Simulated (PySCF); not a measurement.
Several orderings of computed values.

Species are written as SMILES; each is one conformer at its optimised geometry, gas phase, non-relativistic unless stated; the electronic structure was computed with PySCF and density fitting.

The conformers computed, where there is a choice (atom-mapped SMILES and torsion angles):
- `[CH3:1][c:2]1[cH:3][c:4]([NH2:5])[cH:6][c:7]([F:8])[cH:9]1`: H–N5–C4–C3 -21°, H–N5–C4–C3 -163°
- `[CH2:1]=[CH:2][c:3]1[p:4][c:5]([CH:6]=[CH2:7])[c:8]([SiH3:9])[p-:10]1`: C1–C2–C3–P4 179°, P4–C5–C6–C7 3°
- `[CH:1]1=[CH:2][C@@H:3]2[C:4]([c:5]3[cH:6][cH:7][cH:8][o:9]3)=[CH:10][C@H:11]12`: C3–C4–C5–C6 -1°
- `[NH2:1][CH2:2][c:3]1[cH:4][cH:5][c:6]([F:7])[cH:8][cH:9]1`: N1–C2–C3–C4 88°, H–N1–C2–C3 59°, H–N1–C2–C3 -59°
- `[CH2:1]=[CH:2]/[CH:3]=[N:4]/[N:5]=[CH:6]\[CH2:7][CH3:8]`: C1–C2–C3–N4 -178°, C3–N4–N5–C6 -102°, N5–C6–C7–C8 130°
- `[CH3:1][c:2]1[n:3][n:4]([SiH:5]([CH3:6])[CH3:7])[n:8][c:9]1[Cl:10]`: N3–N4–Si5–C6 120°
- `[CH2:1]=[C:2](/[CH:3]=[C:4]1/[CH2:5][CH:6]=[N:7]1)[CH2:8][F:9]`: C1–C2–C3–C4 180°, C1–C2–C8–F9 0°

The conformers of `O=CN[Si@@H]1N[SiH2]C[SiH2]1` aren't listed.

Question: Rank by smallest rotational constant, highest first (GFN2-xTB).
A. `NCc1ccc(F)cc1`
B. `Cc1cc(N)cc(F)c1`
C. `C1=C[C@@H]2C(c3ccco3)=C[C@H]12`
D. `c1(C=C)pc(C=C)[p-]c1[SiH3]`
E. `C=C/C=N/N=C\CC`

Answer: B (0.900 GHz), A (0.835 GHz), E (0.744 GHz), C (0.633 GHz), D (0.440 GHz).

Question: Rank by HOMO–LUMO gap, highest first (PBE0/pcSseg-1 at GFN2-xTB geometries).
A. `C(/C=C)=N\N=C/CC`
B. `C(=O)N[Si@H]1[SiH2]C[SiH2]N1`
C. `NCc1ccc(F)cc1`
D. `C1=C[C@@H]2C(c3ccco3)=C[C@H]12`

Answer: B (7.23 eV), C (6.10 eV), A (5.34 eV), D (4.97 eV).

Q: By how much do the two ends of that ranking differ?

A: By 2.26 eV, between `O=CN[Si@@H]1N[SiH2]C[SiH2]1` and `C1=C[C@@H]2C(c3ccco3)=C[C@H]12`.

Question: Rank by HOMO energy, highest first (PBE0/pcSseg-1 at GFN2-xTB geometries).
A. `NCc1ccc(F)cc1`
B. `CC1=NN([SiH](C)C)N=C1Cl`
C. `O=CN[Si@@H]1N[SiH2]C[SiH2]1`
D. `C=C/C=N/N=C\CC`
E. `Cc1cc(N)cc(F)c1`

Answer: E (-6.03 eV), D (-6.35 eV), A (-6.70 eV), B (-7.23 eV), C (-7.34 eV).

Question: Rank by dipole moment, lowest first (PBE0/pcSseg-1 at GFN2-xTB geometries).
A. `NCc1ccc(F)cc1`
B. `C=C/C=N/N=C\CC`
C. `C1=C[C@@H]2C(c3ccco3)=C[C@H]12`
D. `Cc1cc(N)cc(F)c1`
E. `N1/C(CC=1)=C\C(CF)=C`
F. `Cc1nn([SiH](C)C)nc1Cl`

Answer: A (0.46 D), C (0.69 D), F (1.59 D), B (2.08 D), D (2.95 D), E (4.14 D).

Q: By how much do the two ends of that ranking differ?

A: By 3.68 D, between `C=C(/C=C1/CC=N1)CF` and `NCc1ccc(F)cc1`.

Cost: 8 timed runs behind this (PBE0/pcSseg-1 NMR shielding; inputs of 17 to 20 atoms) took 28 to 95 s of wall time each (median 57 s), on one thread of various Arm Neoverse and Intel Xeon processors (where recorded). Some hosts were shared, so the times are rough.
